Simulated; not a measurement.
# Molecular dynamics of CH₈BNSi

Input:

```yaml
crystal:
  periodic: [false, false, false]
  atoms:
    - { symbol: B, position_ang: [0.893329, 0.848938, 1.105123] }
    - { symbol: "N", position_ang: [0.097424, 0.143877, 0.219911] }
    - { symbol: C, position_ang: [-1.366481, -0.018924, 0.455038] }
    - { symbol: Si, position_ang: [0.700338, -0.62878, -1.267441] }
    - { symbol: H, position_ang: [2.037037, 0.952856, 0.881442] }
    - { symbol: H, position_ang: [0.418472, 1.330142, 2.060272] }
    - { symbol: H, position_ang: [-1.649523, 0.488146, 1.388013] }
    - { symbol: H, position_ang: [-1.950258, 0.41622, -0.375358] }
    - { symbol: H, position_ang: [-1.636325, -1.086737, 0.536504] }
    - { symbol: H, position_ang: [0.383148, -2.037879, -1.216892] }
    - { symbol: H, position_ang: [2.124003, -0.422625, -1.35063] }
    - { symbol: H, position_ang: [0.025736, -0.040436, -2.402182] }
basis:
  gaussian: { orbitals: STO-3G }
hamiltonian:
  xc: pbe0
  dispersion: d4
md:
  timestep: 1.0
  n_steps: 100
  ensemble: nvt_langevin
  temperature: 300.0
  initial_velocities: maxwell_boltzmann
  seed: 67354
  friction: 0.05
scf:
  lower_state_search: "off"
```

Command:

```bash
$ dft run input.yaml --threads 1 --pin off --max-ram 2048MiB --backend cpu --events-out ev --progress --plain --runs-dir out
```

It starts from a relaxed structure.

Output, in part (step lines, the closing report, with atoms numbered from 0):

```
md step     0: t =     0.00 fs  T =   275.0 K  F+E_penalty+E_count = -11073.73096482 eV  E_kin = 0.426558 eV  (12 SCF iters)
[... lines left out ...]
Total energy: -11073.40728098 eV, -406.9402117511 hartree
Atom 0 at     0.975621     0.960400     1.084693 Å, force    -1.500371     0.299247     0.405198 eV/Å
Atom 1 at     0.292689     0.243918     0.124107 Å, force     1.764647    -1.146459    -1.178344 eV/Å
Atom 2 at    -1.102615    -0.172523     0.349352 Å, force     0.229673     0.783249     0.238957 eV/Å
Atom 3 at     1.188399    -0.602811    -1.187253 Å, force    -0.954907    -0.447089    -0.551318 eV/Å
Atom 4 at     2.110800     1.138377     1.046178 Å, force     0.577741     0.129044    -0.132270 eV/Å
Atom 5 at     0.263429     1.379239     1.920203 Å, force     0.561651     0.177368     0.279120 eV/Å
Atom 6 at    -1.371733     0.478163     1.198807 Å, force    -1.114887    -0.516501    -0.276119 eV/Å
Atom 7 at    -1.736591    -0.078585    -0.545192 Å, force    -0.145950     0.577451     0.015439 eV/Å
Atom 8 at    -1.133332    -1.227568     0.609541 Å, force    -0.117359    -0.651445     0.558119 eV/Å
Atom 9 at     0.759775    -2.020595    -1.295455 Å, force     0.416882     0.856104     0.419193 eV/Å
Atom 10 at     2.590594    -0.417505    -0.951790 Å, force     0.204580    -0.155215     0.048159 eV/Å
Atom 11 at     0.823258    -0.025383    -2.467929 Å, force     0.078301     0.094245     0.173866 eV/Å
Dipole moment:    -0.135819    -0.331586    -0.291239 e Å
```

The steps, from the saved trajectory:

```json
{"time (fs)": "0.0", "T (K)": "275", "potential energy less start (eV)": "0.000"}
{"time (fs)": "3.0", "T (K)": "118", "potential energy less start (eV)": "0.210"}
{"time (fs)": "6.0", "T (K)": "114", "potential energy less start (eV)": "0.157"}
{"time (fs)": "9.0", "T (K)": "152", "potential energy less start (eV)": "0.165"}
{"time (fs)": "12.0", "T (K)": "103", "potential energy less start (eV)": "0.271"}
{"time (fs)": "15.0", "T (K)": "162", "potential energy less start (eV)": "0.178"}
{"time (fs)": "18.0", "T (K)": "164", "potential energy less start (eV)": "0.154"}
{"time (fs)": "21.0", "T (K)": "171", "potential energy less start (eV)": "0.145"}
{"time (fs)": "24.0", "T (K)": "177", "potential energy less start (eV)": "0.117"}
{"time (fs)": "27.0", "T (K)": "130", "potential energy less start (eV)": "0.228"}
{"time (fs)": "30.0", "T (K)": "186", "potential energy less start (eV)": "0.150"}
{"time (fs)": "33.0", "T (K)": "244", "potential energy less start (eV)": "0.215"}
{"time (fs)": "36.0", "T (K)": "244", "potential energy less start (eV)": "0.261"}
{"time (fs)": "39.0", "T (K)": "201", "potential energy less start (eV)": "0.306"}
{"time (fs)": "42.0", "T (K)": "300", "potential energy less start (eV)": "0.222"}
{"time (fs)": "45.0", "T (K)": "288", "potential energy less start (eV)": "0.277"}
{"time (fs)": "48.0", "T (K)": "377", "potential energy less start (eV)": "0.247"}
{"time (fs)": "51.0", "T (K)": "209", "potential energy less start (eV)": "0.420"}
{"time (fs)": "54.0", "T (K)": "202", "potential energy less start (eV)": "0.425"}
{"time (fs)": "57.0", "T (K)": "282", "potential energy less start (eV)": "0.285"}
{"time (fs)": "60.0", "T (K)": "345", "potential energy less start (eV)": "0.284"}
{"time (fs)": "63.0", "T (K)": "329", "potential energy less start (eV)": "0.312"}
{"time (fs)": "66.0", "T (K)": "290", "potential energy less start (eV)": "0.402"}
{"time (fs)": "69.0", "T (K)": "498", "potential energy less start (eV)": "0.322"}
{"time (fs)": "72.0", "T (K)": "413", "potential energy less start (eV)": "0.458"}
{"time (fs)": "75.0", "T (K)": "209", "potential energy less start (eV)": "0.727"}
{"time (fs)": "78.0", "T (K)": "464", "potential energy less start (eV)": "0.439"}
{"time (fs)": "81.0", "T (K)": "351", "potential energy less start (eV)": "0.343"}
{"time (fs)": "84.0", "T (K)": "344", "potential energy less start (eV)": "0.427"}
{"time (fs)": "87.0", "T (K)": "234", "potential energy less start (eV)": "0.464"}
{"time (fs)": "90.0", "T (K)": "281", "potential energy less start (eV)": "0.340"}
{"time (fs)": "93.0", "T (K)": "271", "potential energy less start (eV)": "0.303"}
{"time (fs)": "96.0", "T (K)": "303", "potential energy less start (eV)": "0.321"}
{"time (fs)": "99.0", "T (K)": "313", "potential energy less start (eV)": "0.343"}
```

The run went to its last step. A run of 0.1 ps of so small a system gives no equilibrium averages. Limits of this set-up: minimal basis.

The same pairs are bonded in the first frame and the last. Pairs count as bonded within 1.25 times the sum of covalent radii (0.12 Å more for H–H).

Last frame:

```xyz
12
Properties=species:S:1:pos:R:3
B 0.976 0.960 1.085
N 0.293 0.244 0.124
C -1.103 -0.172 0.349
Si 1.188 -0.603 -1.187
H 2.111 1.138 1.046
H 0.263 1.379 1.920
H -1.372 0.478 1.199
H -1.737 -0.079 -0.545
H -1.133 -1.228 0.610
H 0.760 -2.021 -1.296
H 2.591 -0.417 -0.952
H 0.823 -0.025 -2.468
```

Run time: 2 min on 1 thread of Arm Neoverse V2 (shared host), peak memory 0.19 GiB.
